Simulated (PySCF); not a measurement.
Metal–ligand bonds in Hf(F)3–Y. All species are isolated molecules in the gas phase. One relaxed conformer stands for each flexible species; it need not be the lowest. Multiplicities are imposed; where one is given, others were not computed. Strings in code marks are SMILES.

The charge on the central atom (Mulliken) from two functionals at the same geometries (PBE-D3(BJ)/def2-SVP), both in PySCF: PBE-D3(BJ)/def2-TZVP and B3LYP-D3(BJ)/def2-TZVP. B3LYP has the VWN-RPA correlation part, as in Gaussian. 

```
species                PBE-D3(BJ)/def2-TZVP (e)  B3LYP-D3(BJ)/def2-TZVP (e)
---------------------  ------------------------  --------------------------
Y = Cl ([Hf(F)3(Cl)])                      1.44                        1.61
Y = OH                                     1.52                        1.71
Y = CH3                                    1.35                        1.53
Y = OCH3                                   1.48                        1.68
```

Over these rows, drawn at random from the members with no instability flagged (it was tested for open shells, ions and some series alone), PBE minus B3LYP-D3(BJ): mean -0.18 e, from -0.20 e to -0.17 e.
